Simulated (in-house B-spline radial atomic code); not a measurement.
A calculation on Rn⁷⁰⁺: its settings, and results tabulated from the run. Computed with a radial B-spline atomic code at the basis-set limit: scalar-relativistic (X2C) SCAN, spin-polarised, spherical fractional occupations, Fermi nucleus of rms radius 5.6915 fm.

Command:
```bash
python run_scf.py task.json out
```
Settings (nuclear radius in fm, mass in u):
```
Z                86
configuration    [Ne] 3s2 3p4
hamiltonian      x2c
method           scan,scan
spin_polarised   True
nucleus          fermi
rms_radius       5.6915
atomic_mass      222.01758
speed_of_light   137.035999084
```

Output (hartree, bohr):
```
 radial grid: 53 intervals, B-splines of order 8, outer radius 0.976 bohr

 iter        energy (Eh)    residual
    1      -17583.461008    2.99e-01
    2      -17583.468898    2.40e-03
    3      -17583.468898    1.22e-03
    4      -17583.468898    6.16e-04
    5      -17583.468899    7.69e-06
    6      -17583.468899    2.57e-07

 total energy                    -17583.46890
 kinetic                           21758.4584
 electron-nucleus                 -40719.8697
 Hartree                            1590.2020
 exchange-correlation               -212.2596

 orbital      occ     eigenvalue          <r>       <r^2>       <1/r>       r_max
 1s up      1.000     -3835.9713    0.0141415 0.000285718     123.864    0.008086
 1s down    1.000     -3835.5541    0.0141406  0.00028568     123.873    0.008085
 2s up      1.000      -874.5059    0.0616596  0.00456641     29.7285     0.05294
 2s down    1.000      -874.2711    0.0616543  0.00456455     29.7206     0.05296
 2p up      3.000      -779.0461    0.0565213  0.00391673     22.8771     0.04383
 2p down    3.000      -778.6399     0.056525  0.00391629     22.8718     0.04386
 3s up      1.000      -349.1217     0.151791   0.0264364     11.4333      0.1446
 3s down    1.000      -347.8566      0.15195    0.026492     11.4149      0.1446
 3p up      3.000      -321.1907     0.151303   0.0265771     9.53841      0.1434
 3p down    1.000      -319.9309     0.151442   0.0266298     9.53062      0.1434
```

Time taken, with all properties: 0.2 s on 1 thread of Arm Neoverse V1, with other jobs on the host.

One-electron X2C: radii and densities carry no picture-change correction, so inner-shell <1/r> comes out high (for 1s by about 2 % at Z = 33, 5 % at 54, 10 % at 75, 30 % at 118) and <r> low.
